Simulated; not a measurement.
The numbers below are computed, except where a source is named.
The mean radii <r> (bohr) of the occupied orbitals of an atom or ion are listed with their occupations. Level of theory: scalar-relativistic Kohn-Sham, PBEsol, spin-unpolarised, spherical densities, point nucleus (a radial shooting solver on a logarithmic mesh with Libxc functionals).

orbital  occ.      <r>
1s          2  0.01342
2s          2  0.05635
2p          6  0.05270
3s          2   0.1454
3p          6   0.1500
3d         10   0.1365
4s          2   0.3146
4p          6   0.3395
4d         10   0.3521
4f         14   0.3474
5s          2   0.6524
5p          6   0.7354
5d         10   0.8616
6s          2    1.435
6p          6    1.777
5f          4    1.397
7s          1    3.681
6d          1    2.906

Name the element and its charge.

Answer. Z = 93, neptunium, charge +1: Np+ in [Rn] 5f4 6d1 7s1. The 1s radius gives Z: for a bare nucleus <r> = (2 gamma + 1)/(2Z) with gamma = sqrt(1 - (Z/c)^2), 0.01327 bohr for Z = 93, and screening makes it slightly larger (0.01342 here). The occupations add up to 92, and the charge is Z minus that.

The run behind this took 0.24 s (wall time) on one thread (processor not recorded).
